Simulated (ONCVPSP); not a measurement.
## Building the ONCV potential for titanium (Ti) (LDA (Perdew-Wang 92), fully relativistic).

The input file (ONCVPSP 4.0.1):

```
# ATOM AND REFERENCE CONFIGURATION
# atsym  z   nc   nv     iexc    psfile
  Ti 22.00    5    2  -001012      upf
#
#   n    l    f
    1    0    2.00
    2    0    2.00
    2    1    6.00
    3    0    2.00
    3    1    6.00
    3    2    2.50
    4    0    1.50
#
# PSEUDOPOTENTIAL AND OPTIMIZATION
# lmax
    2
#
#   l,   rc,      ep,       ncon, nbas, qcut
    0    2.65    0.00    4    9    2.50
    1    2.30    0.02    4    8    3.00
    2    2.05    0.00    3    7    6.70
#
# LOCAL POTENTIAL
# lloc, lpopt,  rc(5),   dvloc0
    4    5    1.75    2.00
#
# VANDERBILT-KLEINMAN-BYLANDER PROJECTORs
# l, nproj, debl
    0    1    2.10
    1    2    3.20
    2    2    3.00
#
# MODEL CORE CHARGE
# icmod, fcfact, rcfact
    3    2.50    1.15
#
# LOG DERIVATIVE ANALYSIS
# epsh1, epsh2, depsh
   -2.00    5.00    0.02
#
# OUTPUT GRID
# rlmax, drl
    6.00    0.01
#
# TEST CONFIGURATIONS
# ncnf
    4
# nvcnf
#   n    l    f
    2
    3    2    2.00
    4    0    2.00
#
    2
    3    2    2.00
    4    0    1.00
#
    2
    3    2    2.00
    4    0    0.00
#
    2
    3    2    1.00
    4    0    0.00
#
```

Command:

```bash
oncvpspr.x < Ti.dat > Ti.out
```

Output (shortened: citation, most of the input echo, consistency checks and plot data are left out):

```
ONCVPSP  (Optimized Norm-Conservinng Vanderbilt PSeudopotential)
relativistic version 4.0.1

#   n    l    f        energy (Ha)
    1    0    2.00    -1.7835827D+02
    2    0    2.00    -1.9592912D+01
    2    1    6.00    -1.6161407D+01    -1.6373037D+01
    3    0    2.00    -2.2180950D+00
    3    1    6.00    -1.3504889D+00    -1.3746492D+00
    3    2    2.50    -1.1250312D-01    -1.1404990D-01
    4    0    1.50    -1.5363114D-01

Reference configufation results
  iterations    30
  all-electron total energy (Ha)   -8.51721396D+02

Begin loop to  construct optimized pseudo wave functions
and semi-local pseudopoentials for all angular momenta

Calculating optimized projector #   1

 for l=   0

    Fraction of norm inside rc  0.259079
    Optimizing pswf for qcut=   2.50 a_B^-1,  ecut=   3.13 Ha
    Residual kinetic energy error=  2.65D-04 Ha

    Energy error per electron        Cutoff
         Ha          eV             Ha
         0.01000     0.27211        1.43
         0.00100     0.02721        2.54
         0.00010     0.00272        4.86
         0.00001     0.00027       21.52

   Wellstate for l =  1  n =  4 kap= -2
     eigenvalue =   0.0200
     asymptotic potential =   0.5200
     half-point radius =  6.3678

   Wellstate for l =  1  n =  6 kap= -2
     eigenvalue =   3.2200
     asymptotic potential =   3.7200
     half-point radius =  3.7592

Calculating optimized projector #   1

 for l=   1

    Fraction of norm inside rc  0.107023
    Optimizing pswf for qcut=   3.00 a_B^-1,  ecut=   4.49 Ha
    Residual kinetic energy error=  4.40D-03 Ha

    Energy error per electron        Cutoff
         Ha          eV             Ha
         0.01000     0.27211        0.92
         0.00100     0.02721       24.70
         0.00010     0.00272       38.29
         0.00001     0.00027       52.01

Calculating optimized projector #   2

 for l=   1

    Fraction of norm inside rc  0.165216
    Optimizing pswf for qcut=   3.00 a_B^-1,  ecut=   4.49 Ha
    Residual kinetic energy error=  2.21D-01 Ha

    Energy error per electron        Cutoff
         Ha          eV             Ha
         0.01000     0.27211       47.08
         0.00100     0.02721       54.41
         0.00010     0.00272       80.03

   Wellstate for l =  1  n =  4 kap=  1
     eigenvalue =   0.0200

   Wellstate for l =  1  n =  6 kap=  1
     eigenvalue =   3.2180

Calculating optimized projector #   1

 for l=   1

    Fraction of norm inside rc  0.109282
    Optimizing pswf for qcut=   3.00 a_B^-1,  ecut=   4.49 Ha
    Residual kinetic energy error=  3.91D-03 Ha

    Energy error per electron        Cutoff
         Ha          eV             Ha
         0.01000     0.27211        0.89
         0.00100     0.02721       22.66
         0.00010     0.00272       38.04
         0.00001     0.00027       51.50

Calculating optimized projector #   2

 for l=   1

    Fraction of norm inside rc  0.165933
    Optimizing pswf for qcut=   3.00 a_B^-1,  ecut=   4.49 Ha
    Residual kinetic energy error=  1.99D-01 Ha

    Energy error per electron        Cutoff
         Ha          eV             Ha
         0.01000     0.27211       46.75
         0.00100     0.02721       54.15
         0.00010     0.00272       79.12

   Wellstate for l =  2  n =  6 kap= -3
     eigenvalue =   2.8875
     asymptotic potential =   3.3875
     half-point radius =  4.1994

Calculating optimized projector #   1

 for l=   2

    Fraction of norm inside rc  0.705007
    Optimizing pswf for qcut=   6.70 a_B^-1,  ecut=  22.42 Ha
    Residual kinetic energy error=  2.06D-05 Ha

    Energy error per electron        Cutoff
         Ha          eV             Ha
         0.01000     0.27211       15.26
         0.00100     0.02721       18.22
         0.00010     0.00272       20.61
         0.00001     0.00027       35.22

Calculating optimized projector #   2

 for l=   2

    Fraction of norm inside rc  0.172607
    Optimizing pswf for qcut=   6.70 a_B^-1,  ecut=  22.42 Ha
    Residual kinetic energy error=  8.17D-04 Ha

    Energy error per electron        Cutoff
         Ha          eV             Ha
         0.01000     0.27211       18.53
         0.00100     0.02721       22.73
         0.00010     0.00272       57.88
         0.00001     0.00027      102.43

   Wellstate for l =  2  n =  6 kap=  2
     eigenvalue =   2.8860

Calculating optimized projector #   1

 for l=   2

    Fraction of norm inside rc  0.707789
    Optimizing pswf for qcut=   6.70 a_B^-1,  ecut=  22.42 Ha
    Residual kinetic energy error=  2.09D-05 Ha

    Energy error per electron        Cutoff
         Ha          eV             Ha
         0.01000     0.27211       15.27
         0.00100     0.02721       18.22
         0.00010     0.00272       20.62
         0.00001     0.00027       35.57

Calculating optimized projector #   2

 for l=   2

    Fraction of norm inside rc  0.172766
    Optimizing pswf for qcut=   6.70 a_B^-1,  ecut=  22.42 Ha
    Residual kinetic energy error=  8.23D-04 Ha

    Energy error per electron        Cutoff
         Ha          eV             Ha
         0.01000     0.27211       18.54
         0.00100     0.02721       22.74
         0.00010     0.00272       57.94
         0.00001     0.00027      102.55

Construct Vanderbilt / Kleinmman-Bylander projectors

B matrix Hermiticity error, ll=  1  kap= -2
   1   2   -9.8017D-05

  Orthonormal projector coefficients  1.4078E+01  1.3882E+00

B matrix Hermiticity error, ll=  1  kap=  1
   1   2   -9.8475D-05

  Orthonormal projector coefficients  1.2511E+01  1.3351E+00

B matrix Hermiticity error, ll=  2  kap= -3
   1   2    8.8915D-05

  Orthonormal projector coefficients -5.6550E+00 -1.8863E+00

B matrix Hermiticity error, ll=  2  kap=  2
   1   2    8.9422D-05

  Orthonormal projector coefficients -5.6627E+00 -1.8915E+00

 Orthonormal scalar projector coefficients, l =  1
  1.3555E+01  1.3704E+00  9.7321E-04  8.5457E-05

 Orthonormal spin-orbit projector coefficients, l =  1
  1.0687E+00  4.6634E-02 -3.0869E-02 -4.0165E-03

 Orthonormal scalar projector coefficients, l =  2
 -5.6581E+00 -1.8884E+00 -5.0009E-08 -1.8804E-09

 Orthonormal spin-orbit projector coefficients, l =  2
  3.4701E-03  1.7280E-03 -3.4101E-05 -2.1838E-06

Model core correction analysis
  based on d2Exc/dn_idn_j

d2excae - all-electron derivatives

   -1.867051D-02   -9.881285D-03
   -9.878001D-03   -2.541978D-02

d2excps - pseudofunction derivatives with no core correction

   -5.640319D-02   -1.486246D-02
   -1.485910D-02   -3.052668D-02

rms 2nd derivative error    1.936142E-02

rmatch, rhocmatch    1.9387    0.2755

Teter function model core charge with specified parameters

d2excps - pseudofunction derivatives with core correction

   -4.901041D-02   -1.401124D-02
   -1.400698D-02   -3.008549D-02

rms 2nd derivative error    1.562357E-02

Pseudoatom total energy   -3.307335

Diagnostic tests using Vanderbilt-Kleinman-Bylander pseudopotentials
  relativistic with J = L +/- 1/2 projectors

   l  kap   rcore       rmatch      e in        delta e    norm test   slope test

   0  -1   2.6619979   2.7428219  -0.1536311  -0.0000002   1.0000004   0.9999937

   1  -2   2.3059834   2.3759980   0.0200000   0.0000018   1.0000675   1.0000675
   1   1   2.3059834   2.3759980   0.0180092   0.0000026   1.0000660   1.0000660
   1  -2   2.3059834   2.3759980   3.2200000   0.0000110   1.0002491   1.0002491
   1   1   2.3059834   2.3759980   3.2148132   0.0000122   1.0002435   1.0002435

   2  -3   2.0582330   2.1207254  -0.1125031  -0.0000382   0.9999573   0.9997896
   2   2   2.0582330   2.1207254  -0.1140499  -0.0000359   0.9999617   0.9997698
   2  -3   2.0582330   2.1207254   2.8874969  -0.0002507   1.0000116   1.0000116
   2   2   2.0582330   2.1207254   2.8867510  -0.0002505   1.0000117   1.0000117

Diagnostic tests using Vanderbilt-Kleinman-Bylander pseudopotentials
  relativistic with scalar and spin-orbit non-local projectors

   l  kap   rcore       rmatch      e in        delta e    norm test   slope test

   0  -1   2.6619979   2.7428219  -0.1536311  -0.0000002   1.0000004   0.9999937

   1  -2   2.3059834   2.3759980   0.0200000  -0.0000182   1.0000751   1.0000751
   1   1   2.3059834   2.3759980   0.0180092  -0.0000162   1.0000733   1.0000733
   1  -2   2.3059834   2.3759980   3.2200000  -0.0004953   1.0005043   1.0005043
   1   1   2.3059834   2.3759980   3.2148132  -0.0004782   1.0004932   1.0004932

   2  -3   2.0582330   2.1207254  -0.1125031  -0.0000381   0.9999573   0.9997898
   2   2   2.0582330   2.1207254  -0.1140499  -0.0000360   0.9999617   0.9997697
   2  -3   2.0582330   2.1207254   2.8874969  -0.0002506   1.0000116   1.0000116
   2   2   2.0582330   2.1207254   2.8867510  -0.0002506   1.0000117   1.0000117

Ghost test for J = L + 1/2

 Testing for bound ghosts
   n   l    E NL Schr. Eq   E Basis Diag.   E Cutoff

   1   0       -0.153631       -0.149019     36.71

   2   1       -0.048602       -0.005465     56.21

   3   2       -0.112541       -0.109485     60.90

 Testing for highly-localized positive-energy ghosts
       l    <radius>/rc     E Basis Diag.   E Cutoff

       0        0.655776        0.432349     36.71  WARNING - GHOST(+)

       1        0.829789        4.122924     56.21  WARNING - GHOST(+)

       1        0.890358       53.269272     56.21  WARNING - GHOST(+)

Ghost test for J = L - 1/2

 Testing for bound ghosts
   n   l    E NL Schr. Eq   E Basis Diag.   E Cutoff

   1   0       -0.153631       -0.149019     36.71

   2   1       -0.049517       -0.007260     56.21

   3   2       -0.114086       -0.111100     60.90

 Testing for highly-localized positive-energy ghosts
       l    <radius>/rc     E Basis Diag.   E Cutoff

       0        0.655776        0.432349     36.71  WARNING - GHOST(+)

       1        0.830998        4.135245     56.21  WARNING - GHOST(+)

Test configuration 0

   n   l kap    f        eae           eps        diff
   1   0  -1  2.0000 -178.35827312
   2   0  -1  2.0000  -19.59291246
   2   1  -2  4.0000  -16.16140683
   2   1   1  2.0000  -16.37303721
   3   0  -1  2.0000   -2.21809496
   3   1  -2  4.0000   -1.35048890
   3   1   1  2.0000   -1.37464925
   3   2  -3  1.5000   -0.11250312   -0.11254129   -3.82E-05
   3   2   2  1.0000   -0.11404990   -0.11408584   -3.59E-05
   4   0  -1  1.5000   -0.15363114   -0.15363132   -1.84E-07

    Total energies and differences
      AE_ref= -8.51721396E+02  AE_tst= -8.51721396E+02  dif=  0.00E+00
      PS_ref= -3.30733505E+00  PS_tst= -3.30733505E+00  dif=  1.42E-14
      PSP excitation error= -1.42E-14

Test configuration 1

   n   l kap    f        eae           eps        diff
   1   0  -1  2.0000 -178.42700179
   2   0  -1  2.0000  -19.67367761
   2   1  -2  4.0000  -16.24103481
   2   1   1  2.0000  -16.45258944
   3   0  -1  2.0000   -2.28791436
   3   1  -2  4.0000   -1.41713938
   3   1   1  2.0000   -1.44159397
   3   2  -3  1.2000   -0.16340016   -0.16249013    9.10E-04
   3   2   2  0.8000   -0.16511601   -0.16418795    9.28E-04
   4   0  -1  2.0000   -0.16880589   -0.16861540    1.90E-04

    Total energies and differences
      AE_ref= -8.51721396E+02  AE_tst= -8.51733165E+02  dif= -1.18E-02
      PS_ref= -3.30733505E+00  PS_tst= -3.31917974E+00  dif= -1.18E-02
      PSP excitation error=  7.48E-05

Test configuration 2

   n   l kap    f        eae           eps        diff
   1   0  -1  2.0000 -178.70153777
   2   0  -1  2.0000  -19.94292925
   2   1  -2  4.0000  -16.51073777
   2   1   1  2.0000  -16.72232566
   3   0  -1  2.0000   -2.55862969
   3   1  -2  4.0000   -1.68784430
   3   1   1  2.0000   -1.71229079
   3   2  -3  1.2000   -0.42711812   -0.42451723    2.60E-03
   3   2   2  0.8000   -0.42892219   -0.42630891    2.61E-03
   4   0  -1  1.0000   -0.38928691   -0.38810028    1.19E-03

    Total energies and differences
      AE_ref= -8.51721396E+02  AE_tst= -8.51456480E+02  dif=  2.65E-01
      PS_ref= -3.30733505E+00  PS_tst= -3.04310877E+00  dif=  2.64E-01
      PSP excitation error=  6.89E-04

Test configuration 3

   n   l kap    f        eae           eps        diff
   1   0  -1  2.0000 -179.02641465
   2   0  -1  2.0000  -20.26008144
   2   1  -2  4.0000  -16.82853566
   2   1   1  2.0000  -17.04017322
   3   0  -1  2.0000   -2.87578518
   3   1  -2  4.0000   -2.00427946
   3   1   1  2.0000   -2.02877533
   3   2  -3  1.2000   -0.73155981   -0.72853597    3.02E-03
   3   2   2  0.8000   -0.73348425   -0.73046655    3.02E-03
   4   0  -1  0.0000   -0.62209804   -0.62209804    0.00E+00

    Total energies and differences
      AE_ref= -8.51721396E+02  AE_tst= -8.50949587E+02  dif=  7.72E-01
      PS_ref= -3.30733505E+00  PS_tst= -2.53824583E+00  dif=  7.69E-01
      PSP excitation error=  2.72E-03

Test configuration 4

psatom_r: WARNING lschvkbb convergence error n,l,kap,iter=   3   2  -3

ea(ii),et,emin,emax -1.125413E-01 -1.237954E-01 -1.237954E-01 -1.237954E-01

psatom_r: WARNING lschvkbb convergence error n,l,kap,iter=   3   2  -3

ea(ii),et,emin,emax -1.125413E-01 -1.012872E-01 -1.012872E-01 -1.012872E-01

psatom_r: WARNING lschvkbb convergence error n,l,kap,iter=   1   0  -1

ea(ii),et,emin,emax -1.614483E-01 -1.775931E-01 -1.775931E-01 -1.775931E-01
run_config_r: WARNING for fully non-local PS atom,
 WARNING no output for configuration 5
```

The run took about 4.8 s on one core of a shared server CPU.
